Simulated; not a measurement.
Task: Isoelectronic series with 20 electrons, all held in the configuration [Ar] 3d2, which need not be the ground one along the series. Method: Dirac Kohn-Sham, LDA (Slater exchange, Perdew-Wang correlation), spin-unpolarised, spherical densities, finite nucleus; open shells fill j = l - 1/2 first; Fermi nuclear charge, rms radius of each element as measured or else 0.836 A^(1/3) + 0.57 fm; computed with a radial shooting solver on a logarithmic mesh with Libxc functionals. Total energies (hartree) and orbital eigenvalues (eV):

ion,E (hartree),3d3/2,3p3/2,3p1/2
Th70+,-20920.5605,-8457.900,-8819.590,-9723.559
Pa71+,-21472.3173,-8694.763,-9061.853,-10018.13
U72+,-22033.2075,-8935.131,-9307.650,-10318.82
Np73+,-22605.6350,-9178.985,-9556.961,-10625.86
Pu74+,-23187.3314,-9426.375,-9809.839,-10939.30
Am75+,-23780.5141,-9677.286,-10066.26,-11259.38
Cm76+,-24385.3853,-9931.732,-10326.25,-11586.27
Cf78+,-25628.0876,-10451.33,-10857.03,-12261.03
Es79+,-26267.1450,-10716.50,-11127.84,-12609.31
Fm80+,-26918.1103,-10985.28,-11402.28,-12965.11
Md81+,-27581.7990,-11257.67,-11680.37,-13328.69
No82+,-28258.3070,-11533.69,-11962.11,-13700.25
Lr83+,-28947.4703,-11813.36,-12247.54,-14080.01
Rf84+,-29650.6398,-12096.69,-12536.66,-14468.30
Db85+,-30367.7381,-12383.69,-12829.48,-14865.35
Sg86+,-31099.1794,-12674.39,-13126.03,-15271.48
Bh87+,-31845.4016,-12968.79,-13426.32,-15686.98
Hs88+,-32607.1431,-13266.91,-13730.35,-16112.23

Estimate the row of Bk77+.

Result: E (hartree) -25001.0496; 3d3/2 -10189.74; 3p3/2 -10589.84; 3p1/2 -11920.08.

Timing: 19 timed runs behind this took 0.09 s of wall time each, on one thread (processor not recorded).
